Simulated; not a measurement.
## A basis-limit estimate, worked out

An elementary step of CH₅Cl₂NSi, singlet (CH₅Cl₂NSi ([CH3][Si]([NH2])([Cl])[Cl]) → SiNHCl₂ ([NH][Si]([Cl])[Cl]) + CH₄; bonds formed: C2–H4; bonds broken: Si1–C2, N3–H4). “Start” is the structure reached by relaxing down from the saddle towards the reactants; PBE0-D4/def2-TZVP structures. The saddle:

```
10
angstrom
Si -0.8252 0.4431 0.0135
C 1.1751 -0.2098 0.2391
N -1.2287 -0.9056 -0.7528
H 0.2511 -0.8336 -0.3642
Cl -0.6780 2.2784 -0.8923
Cl -1.2628 0.8750 1.9659
H 1.4139 0.8572 0.2925
H 1.3234 -0.6699 1.2127
H 1.8873 -0.6002 -0.4955
H -2.0562 -1.2346 -1.2188
```

Basis: def2-TZVPP and def2-QZVPP; cores frozen in the correlated methods.

Energies in eV:

| quantity | saddle | start |
| --- | --- | --- |
| Hartree–Fock, triple zeta (X = 3) | -35463.08995 | -35467.49658 |
| Hartree–Fock, quadruple zeta (X = 4) | -35464.17344 | -35468.56739 |
| MP2 correlation, X = 3 | -24.97357 | -24.14742 |
| MP2 correlation, X = 4 | -27.06496 | -26.22961 |
| CCSD(T) correlation, X = 3 | -27.43547 | -26.70184 |

Problem. Work out the barrier at the basis limit: extrapolate Hartree–Fock as E(X) = E∞ + A exp(−7.88 √X) and the MP2 correlation as E(X) = E∞ + B X^−2.97 (the exponents that Neese and Valeev fitted for def2-TZVPP and QZVPP), then add CCSD(T) − MP2 in triple zeta.

Solution. Each step is linear, so take the differences first (saddle − start): Hartree–Fock 4.40663 (X = 3) and 4.39395 (X = 4); MP2 correlation -0.82615 and -0.83535; CCSD(T) correlation -0.73363.
Two points give E∞ = E(4) + w [E(4) − E(3)], with w = 1/(exp(7.88 (2 − √3)) − 1) = 0.1377 for Hartree–Fock and w = 1/((4/3)^2.97 − 1) = 0.7407 for the correlation.
Hartree–Fock: 4.39395 + 0.1377 × (-0.01268) = 4.3922 eV.
MP2 correlation: -0.83535 + 0.7407 × (-0.00920) = -0.8422 eV.
CCSD(T) − MP2: -0.73363 − (-0.82615) = 0.0925 eV.
Sum: 4.3922 + (-0.8422) + 0.0925 = 3.6425 eV, or 84.00 kcal/mol. Plain CCSD(T) in triple zeta gives 3.6730 eV, so the larger basis shifts the result by -0.0305 eV.

The T1 diagnostic stays at or below 0.014.

Labels in which every atom is bracketed show which atoms are joined, not bond orders.

For scale, one of the runs: CCSD(T)/def2-TZVPP, 258 basis functions, launched by `dft run in.yaml --threads 8 --pin off --events-out ev --progress --plain --max-ram 19148MiB`. Time: 100 s of wall clock on 8 CPU threads of an Arm Neoverse V1; the host was shared. Peak host memory: 5.6 GiB.
